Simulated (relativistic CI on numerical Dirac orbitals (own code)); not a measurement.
Inner-shell lines of Kr XII

Method of calculation: Dirac-Coulomb-Breit CI, orbitals from a KLI potential per configuration, model QED (radiative potential, 1s self-energy scaled to tabulated hydrogen-like ionisation energies), valence Slater integrals scaled by 0.9 (own radial code, finite nucleus).

CI space (outside the closed core 2s2 2p6 3s2 3p6): 1s²3d⁷, 1s3d⁷4p. Levels of other configurations are missing.

The table holds the strongest lines. The upper levels have an inner-shell vacancy. Auger decay, open to those above the ionisation limit, is not computed, and radiative decays to configurations outside the model are missing too. Absolute energies can be off by a few tenths of a per cent, so close lines can change order. LS names give the leading component, which can be well under half, for lower levels too. Brackets number the levels in order of energy.

```csv
λ (Å),Upper,Lower,A (s⁻¹),gA (s⁻¹)
0.859939,1s3d⁷4p ⁴G°11/2 [39],1s²3d⁷ ⁴F9/2 [1],3.98e+13,4.77e+14
0.859937,1s3d⁷4p ²I°13/2 [136],1s²3d⁷ ²H11/2 [10],3.06e+13,4.29e+14
0.859918,1s3d⁷4p ²H°11/2 [105],1s²3d⁷ ²G9/2 [6],3.22e+13,3.86e+14
0.859916,1s3d⁷4p ⁴G°9/2 [54],1s²3d⁷ ⁴F7/2 [2],2.67e+13,2.67e+14
0.85991,1s3d⁷4p ²I°11/2 [159],1s²3d⁷ ²H9/2 [13],2.24e+13,2.68e+14
0.85991,1s3d⁷4p ²F°7/2 [107],1s²3d⁷ ²G9/2 [6],2.20e+13,1.76e+14
0.859906,1s3d⁷4p ²G°7/2 [132],1s²3d⁷ ²G7/2 [9],2.68e+13,2.15e+14
0.859904,1s3d⁷4p ²H°11/2 [161],1s²3d⁷ ²H9/2 [13],1.40e+13,1.68e+14
0.859893,1s3d⁷4p ²H°9/2 [139],1s²3d⁷ ²G7/2 [9],3.81e+13,3.81e+14
0.85989,1s3d⁷4p ²D°5/2 [203],1s²3d⁷ ²F7/2 [17],2.83e+13,1.70e+14
0.85989,1s3d⁷4p ²F°7/2 [160],1s²3d⁷ ²D5/2 [12],3.17e+13,2.54e+14
0.859878,1s3d⁷4p ²F°7/2 [223],1s²3d⁷ ²D5/2 [19],3.68e+13,2.94e+14
0.859876,1s3d⁷4p ⁴G°5/2 [71],1s²3d⁷ ⁴F3/2 [4],3.11e+13,1.87e+14
0.859869,1s3d⁷4p ²G°9/2 [207],1s²3d⁷ ²F7/2 [17],3.95e+13,3.95e+14
0.859863,1s3d⁷4p ²G°7/2 [205],1s²3d⁷ ²F5/2 [16],3.51e+13,2.81e+14
0.859844,1s3d⁷4p ²H°11/2 [161],1s²3d⁷ ²H11/2 [10],3.08e+13,3.69e+14
0.859843,1s3d⁷4p ²F°5/2 [224],1s²3d⁷ ²D3/2 [18],2.70e+13,1.62e+14
0.85981,1s3d⁷4p ²F°7/2 [208],1s²3d⁷ ²F7/2 [17],2.33e+13,1.86e+14
0.859799,1s3d⁷4p ²H°9/2 [183],1s²3d⁷ ²H9/2 [13],3.12e+13,3.12e+14
0.859763,1s3d⁷4p ²D°5/2 [232],1s²3d⁷ ²D5/2 [19],4.37e+13,2.62e+14
```

The run behind this took 0.39 s of wall time on one thread (processor not recorded).
